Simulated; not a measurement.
The numbers below are computed, except where a source is named.
Ru4+, configuration [Kr] 4d3 5d1 (not the ground configuration).

Code: a radial shooting solver on a logarithmic mesh with Libxc functionals. Model: Dirac Kohn-Sham, BLYP, spin-unpolarised, spherical densities, point nucleus; open shells fill j = l - 1/2 first.

Energy parts (eV):
total: -123192.558
kinetic: 128216.938
electron-nucleus: -295619.529
Hartree: 47806.104
exchange-correlation: -3596.071

Orbitals (lengths in bohr, moments of r in powers of bohr):
orbital  occ.  eigenvalue (eV)     <r^2>      <r^4>
1s1/2       2        -21991.76  0.001509  5.907e-06
2s1/2       2        -3214.669   0.02495   0.001074
2p1/2       2        -2975.392   0.01876  0.0007075
2p3/2       4        -2844.403   0.02011  0.0008011
3s1/2       2        -616.3727    0.1855    0.05310
3p1/2       2        -523.6005    0.1821    0.05388
3p3/2       4        -501.3476    0.1918    0.05963
3d3/2       4        -337.1426    0.1745    0.05811
3d5/2       6        -332.8016    0.1776    0.06003
4s1/2       2        -134.8190     1.120      1.854
4p1/2       2        -106.3627     1.291      2.540
4p3/2       4        -102.6628     1.353      2.791
4d3/2       3         -58.7444     2.036      6.882
4d5/2       0         -58.2502     2.065      7.077
4f5/2       0         -22.1320     7.632      101.9
4f7/2       0         -22.1223     7.644      102.2
5s1/2       0         -43.3822     5.888      48.90
5p1/2       0         -35.6504     7.331      76.31
5p3/2       0         -34.9491     7.603      81.91
5d3/2       1         -23.7467     12.43      220.1
5d5/2       0         -23.6484     12.53      223.8
6d3/2       0         -13.1911     39.46       2125
6d5/2       0         -13.1485     39.71       2152

The highest occupied level is 5d3/2 at -23.747 eV. The configuration is held as typed, so some empty levels lie below it. The density falls to 0.001 e/bohr^3 at r = 4.26 bohr. Summed over all electrons, <r^2> = 32.20 bohr^2, which gives a Langevin (diamagnetic) susceptibility term of -25.5 x 10^-6 cm^3/mol.

The run behind this needed 0.2 s of wall time on one thread (processor not recorded).
